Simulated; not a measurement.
Exchange energies: the exact (Fock) value of the Kohn-Sham orbitals and density-functional approximations, in hartree. Species: Rn3+ [Hg] 6p3; Cn [Rn] 5f14 6d10 7s2; Cd2+ [Kr] 4d10; Ca2+ [Ar]. Method: non-relativistic Kohn-Sham, exchange-only LDA, spin-polarised, spherical densities, point nucleus; computed with a radial shooting solver on a logarithmic mesh with Libxc functionals. Every spin shell is full or empty, so the densities are truly spherical. Functionals are evaluated on that one density, not self-consistently.

| functional | Rn3+ | Cn | Cd2+ | Ca2+ |
|---|---|---|---|---|
| exact | -386.368 | -595.045 | -148.329 | -34.8521 |
| LDA | -372.01 | -575.54 | -141.01 | -32.268 |
| PBEsol | -379.50 | -585.61 | -144.92 | -33.701 |
| revPBE | -385.25 | -593.35 | -147.91 | -34.784 |
| RPBE | -385.37 | -593.50 | -147.99 | -34.826 |
| PW86 | -384.64 | -591.97 | -148.06 | -34.980 |
| SOGGA | -379.47 | -585.58 | -144.90 | -33.689 |
| EV93 | -384.20 | -591.40 | -147.94 | -35.141 |
| APBE | -387.14 | -595.98 | -148.79 | -35.033 |
| TPSS | -384.53 | -591.95 | -147.93 | -34.903 |
| SCAN | -386.44 | -594.70 | -148.59 | -34.957 |
| MS2 | -383.67 | -590.85 | -147.47 | -34.848 |
| MVS | -386.53 | -595.05 | -148.44 | -34.791 |

Time and hardware: 4 timed runs behind this took 0.27 to 0.74 s of wall time each, on one thread (processor not recorded).
